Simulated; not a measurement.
Reaction (substitution at a C–C bond): `CCC(C)N` + `[NH2][Al]([NH2])[OH]` → `C[NH][Al]([NH2])[OH]` + `CCCN`

Isolated molecules relaxed with PBE0-D4/def2-TZVP; ΔE leaves out vibrations. CCSD(T)/CBS is the MP2 limit (def2-TZVPP, def2-QZVPP) plus CCSD(T) − MP2 in def2-TZVPP, frozen cores. This one scheme is used for every species. DFT in def2-TZVPP. B3LYP here is the variant with VWN-RPA as its local correlation; programs differ in this. One conformer a species, not always the lowest.

Q: Is it downhill or uphill in electronic energy at CCSD(T)/CBS, and by how much? (Estimate.)

A: the program gave: Uphill: ΔE = +0.59 eV.

Q: What do these levels give: r2SCAN, B3LYP, CCSD(T)/def2-TZVPP, MP2/def2-QZVPP, MP2/CBS(def2), CCSD/CBS(def2)? (An estimate is asked.)

A: the program gave: r2SCAN 0.56, B3LYP 0.47, CCSD(T)/def2-TZVPP 0.58, MP2/def2-QZVPP 0.63, MP2/CBS(def2) 0.64, CCSD/CBS(def2) 0.58 eV.

Largest T1 diagnostic among the species: 0.010.

The D4 term adds +0.04 eV with B3LYP and +0.02 eV with PBE0; it sums over pairs of atoms, weighted by their polarisabilities, and B3LYP, whose exchange is more repulsive, gets the larger term. In def2-TZVPP, CCSD(T) changes the Hartree–Fock value by +0.11 eV (the triples alone add +0.01 eV) and MP2 changes it by +0.15 eV.

Wall-clock times of runs on species here (9 to 16 atoms): PBE0-D4/def2-TZVPP single point (4 runs), 1.9 to 4 s each; PBE0-D4/def2-TZVP vibrational analysis (3 runs), 1.7 to 4 min each. They ran on 2 to 4 threads of various Arm Neoverse and Intel Xeon processors (where recorded). Some hosts were shared, and the program was a development build.
